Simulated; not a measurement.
A set of 12 reactions (hydrolysis), with CCSD(T)/CBS values in kJ/mol:

```
                                                                  reaction      ΔE
               `F[SiH2]N[SiH2][SiH3]` + H₂O → `O[SiH2]N[SiH2][SiH3]` + H–F    45.0
                       `C[O][GeH2][SeH]` + H₂O → `[OH][GeH2][SeH]` + CH₃OH     7.2
              `[SeH][SiH]1[CH2][AlH]1` + H₂O → `O[SiH]1[CH2][AlH]1` + H₂Se    -7.4
`[NH]=[Ta]([NH2])([NH2])[NH2]` + H₂O → `[NH]=[Ta]([NH2])([NH2])[OH]` + NH₃   -56.9
                                     `SC1CCCCC1` + H₂O → `OC1CCCCC1` + H₂S    28.5
      `[CH3][Mo](=[O])([F])=[S]` + H₂O → `[CH3][Mo](=[O])([OH])=[S]` + H–F    18.8
                                 `B[SiH](B)CF` + H₂O → `B[SiH](B)O` + `CF`   -98.0
                 `C[SiH](Cl)S[SiH2]Cl` + H₂O → `C[SiH](O)Cl` + `S[SiH2]Cl`   -29.7
                         `C[Si](O)(O)[SiH3]` + H₂O → `C[Si](O)(O)O` + SiH₄  -135.5
                                             `CCBSC` + H₂O → `CSBO` + `CC`  -112.0
                     `[F][Ga]([Cl])[Cl]` + H₂O → `[OH][Ga]([F])[Cl]` + HCl    54.7
                         `C[CH2][AlH][SH]` + H₂O → `C[CH2][AlH][OH]` + H₂S   -14.2
```

Gas-phase electronic energies from the program, PBE0-D4/def2-TZVP geometries. CCSD(T)/CBS adds triple-zeta CCSD(T) − MP2 to the extrapolated MP2 energy (def2 sets, frozen cores). This one scheme is used for every species. DFT in def2-TZVPP. B3LYP here is the variant with VWN-RPA as its local correlation; programs differ in this. Elements past krypton have def2 core potentials. For Ga, Ge, Mo, Se, Ta outer-core shells are correlated without core-valence functions, which leaves a few kJ/mol of doubt a bond. Scalar relativity is left out up to krypton. One conformer a species, not always the lowest.

(1) Give the mean, mean absolute and largest difference (level minus CCSD(T)/CBS, kJ/mol) for: r2SCAN-D4, B3LYP-D4, ωB97X-V, PBE, r2SCAN, PBE0, B3LYP, HF/def2-TZVPP, MP2/def2-TZVPP, CCSD(T)/def2-TZVPP, HF/def2-QZVPP, MP2/def2-QZVPP, SCS-MP2/def2-QZVPP, CCSD/CBS(def2). (Estimate.)

The largest T1 diagnostic in the set is 0.025, for `[CH3][Mo](=[O])([F])=[S]` (customary mark 0.02).

CCSD(T)/CBS is a level of theory with its own doubt, and the functionals carry their triple-zeta basis error, so these figures describe this set and don't rank the functionals.

Answers

(1) The calculation gave: 
```json
{"level": "r2SCAN-D4", "mean": "-3.2", "mean absolute": "4.5", "largest": "-9.4"}
{"level": "B3LYP-D4", "mean": "-3.5", "mean absolute": "4.4", "largest": "-9.1"}
{"level": "ωB97X-V", "mean": "-4.3", "mean absolute": "5.5", "largest": "-10.9"}
{"level": "PBE", "mean": "-0.4", "mean absolute": "6.2", "largest": "17.0"}
{"level": "r2SCAN", "mean": "-4.1", "mean absolute": "5.7", "largest": "-11.2"}
{"level": "PBE0", "mean": "-1.2", "mean absolute": "4.9", "largest": "-10.7"}
{"level": "B3LYP", "mean": "-8.6", "mean absolute": "11.3", "largest": "-22.4"}
{"level": "HF/def2-TZVPP", "mean": "-13.9", "mean absolute": "18.0", "largest": "-32.6"}
{"level": "MP2/def2-TZVPP", "mean": "-2.0", "mean absolute": "3.3", "largest": "-9.3"}
{"level": "CCSD(T)/def2-TZVPP", "mean": "-3.6", "mean absolute": "3.6", "largest": "-6.5"}
{"level": "HF/def2-QZVPP", "mean": "-14.0", "mean absolute": "18.5", "largest": "-33.5"}
{"level": "MP2/def2-QZVPP", "mean": "0.0", "mean absolute": "2.9", "largest": "9.3"}
{"level": "SCS-MP2/def2-QZVPP", "mean": "-3.4", "mean absolute": "4.1", "largest": "-10.1"}
{"level": "CCSD/CBS(def2)", "mean": "-1.8", "mean absolute": "2.5", "largest": "-5.1"}
```

Wall times of runs on species here (2 to 19 atoms): PBE0-D4/def2-TZVPP single point (35 runs), 0.15 to 11 s each on 2 to 4 threads, plus one NVIDIA H100 GPU for 6 of the runs; r2SCAN-D4/def2-TZVPP single point (35 runs), 0.45 to 15 s each on 2 to 4 threads, plus one NVIDIA H100 GPU for 6 of the runs; wB97X-V/def2-TZVPP single point (35 runs), 0.4 to 22 s each on 2 to 4 threads, plus one NVIDIA H100 GPU for 6 of the runs; MP2/def2-QZVPP single point (24 runs), 6 to 55 s each on 2 to 4 threads, plus one NVIDIA H100 GPU for 7 of the runs; CCSD(T)/def2-TZVPP single point (35 runs), 0.25 s to 11 min each on 2 to 4 threads, plus one NVIDIA H100 GPU for 8 of the runs; PBE0-D4/def2-TZVP vibrational analysis (25 runs), 0.8 s to 6.4 min each on 2 to 4 threads, plus one NVIDIA H100 GPU for one of the runs. They ran on various AMD EPYC, Arm Neoverse and Intel Xeon processors (where recorded). Some hosts and some GPUs were shared, and the program was a development build.
